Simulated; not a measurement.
## Ligand exchange: C3H8AlCl + GeH2(CH3)(SH) → C3H9AlS + GeH2(CH3)Cl

Species: C3H8AlCl `C[CH](C)[AlH][Cl]`, singlet; GeH2(CH3)(SH), singlet; C3H9AlS `C[CH](C)[AlH][SH]`, singlet; GeH2(CH3)Cl, singlet. The partners trade Cl for SH: Al–Cl and Ge–SH bonds give way to Al–SH and Ge–Cl.

Shapes, held fixed at every level: PBE0-D4/def2-TZVP. Flexible molecules stand in one conformer, not always the lowest. Programs: an electronic-structure code. Electronic energies: no zero-point or thermal term.

Question: Estimate ΔE of this reaction.

Answer: The highest level, CCSD(T)/def2-TZVPP, gives ΔE = +17.3 kJ/mol; the levels span +17.0 to +22.1. The column of differences is taken from that level and isn't an error. No measured value is set beside it here. Relativity is left out for Ge unless named. Correlated rows may include outer-core shells of Ge, which these sets cover unevenly.

```tsv
level	kind	ΔE (kJ/mol)	less CCSD(T)/def2-TZVPP
HF/def2-SVP	Hartree–Fock	+22.1	+4.8
HF/def2-TZVPP	Hartree–Fock	+18.7	+1.4
wB97M-V/def2-TZVPP	range-separated hybrid	+17.2	-0.1
wB97X-V/def2-TZVPP	range-separated hybrid	+17.0	-0.3
B2PLYP/def2-TZVPP	double hybrid	+17.8	+0.5
CCSD/def2-TZVPP	coupled cluster or CI	+18.1	+0.8
CCSD(T)/def2-TZVPP	coupled cluster or CI	+17.3	0.0
```

Run times: 23 timed runs behind this (inputs of 8 to 14 atoms) took 3.6 s to 15 min of wall time each (median 9 s), on 2 to 4 threads of AMD EPYC 7R13 or Arm Neoverse V1 (where recorded), plus one NVIDIA H100 GPU for one of the runs. Some hosts and some GPUs were shared with other jobs. The program was a development build.
